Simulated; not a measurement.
CH7AlBN, one more setting.

```yaml
crystal:
  periodic: [false, false, false]
  atoms:
    - {symbol: N, position_ang: [-0.961676, 1.589641, 0.508950]}
    - {symbol: C, position_ang: [-0.157131, 0.791844, -0.210697]}
    - {symbol: B, position_ang: [1.092841, 0.130698, 0.138146]}
    - {symbol: Al, position_ang: [0.136751, -1.729805, -0.322543]}
    - {symbol: H, position_ang: [-0.644466, 1.770459, 1.469824]}
    - {symbol: H, position_ang: [-1.858882, 1.832327, 0.294278]}
    - {symbol: H, position_ang: [-0.655970, 0.567807, -1.227748]}
    - {symbol: H, position_ang: [1.637444, -0.498830, -0.806372]}
    - {symbol: H, position_ang: [1.650132, 0.313642, 1.119488]}
    - {symbol: H, position_ang: [0.523574, -2.911702, 0.617246]}
    - {symbol: H, position_ang: [-0.679418, -1.946917, -1.664936]}
basis:
  gaussian: {orbitals: aug-pcseg-2}
hamiltonian: {xc: {name: PBE0}}
scf: {lower_state_search: full}
output: {forces: true}
```

```sh
$ dft run in.yaml --threads 2 --pin off --events-out ev --progress --plain --max-ram 4352MiB
```

Shortened log:

```
Functional definition: PBE0
1353 factors; their error is unknown
mean field evaluation 1: about -9897.7665 eV, gradient 6.4e1 eV
mean field evaluation 2: about -9886.5338 eV, gradient 8.8e1 eV
mean field evaluation 4: about -9907.4108 eV, gradient 7.0e0 eV
mean field evaluation 8: about -9907.5540 eV, gradient 1.3e-1 eV
mean field evaluation 16: about -9907.5690 eV, gradient 1.4e-4 eV
mean field -9907.56896402 eV, -364.0964438362 hartree, gradient 4.6e-5 eV, S^2 0.000000; 0 other end points of the search recorded, 0 dependent functions left out
reference -9907.56901636 eV, -364.0964457597 hartree; 19, 19 occupied and 330, 330 virtual orbitals, 1353 factors
Total energy: -9907.56901636 eV, -364.0964457597 hartree
Atom 0 at    -0.961676     1.589641     0.508950 Å, force     3.209038    -0.066479     2.578714 eV/Å
Atom 1 at    -0.157131     0.791844    -0.210697 Å, force    -1.790323    -0.997438    -2.681162 eV/Å
Atom 2 at     1.092841     0.130698     0.138146 Å, force    -0.316640    -0.375502    -1.048619 eV/Å
Atom 3 at     0.136751    -1.729805    -0.322543 Å, force     0.160515     0.664487     0.037333 eV/Å
Atom 4 at    -0.644466     1.770459     1.469824 Å, force    -0.543841     0.082895    -0.858167 eV/Å
Atom 5 at    -1.858882     1.832327     0.294278 Å, force    -2.422167     0.489869    -0.813628 eV/Å
Atom 6 at    -0.655970     0.567807    -1.227748 Å, force     0.931888     0.475298     1.301586 eV/Å
Atom 7 at     1.637444    -0.498830    -0.806372 Å, force    -0.128631     0.106576     0.188787 eV/Å
Atom 8 at     1.650132     0.313642     1.119488 Å, force     0.824692     0.003437     1.135226 eV/Å
Atom 9 at     0.523574    -2.911702     0.617246 Å, force     0.058170    -0.376962     0.171870 eV/Å
Atom 10 at    -0.679418    -1.946917    -1.664936 Å, force     0.017299    -0.006182    -0.011941 eV/Å
Dipole moment:    -0.506127     0.305079     0.122266 e Å
```

It took 15 s on 2 threads of an Arm Neoverse V1 on a shared host, with 1.2 GiB of host memory at the peak.
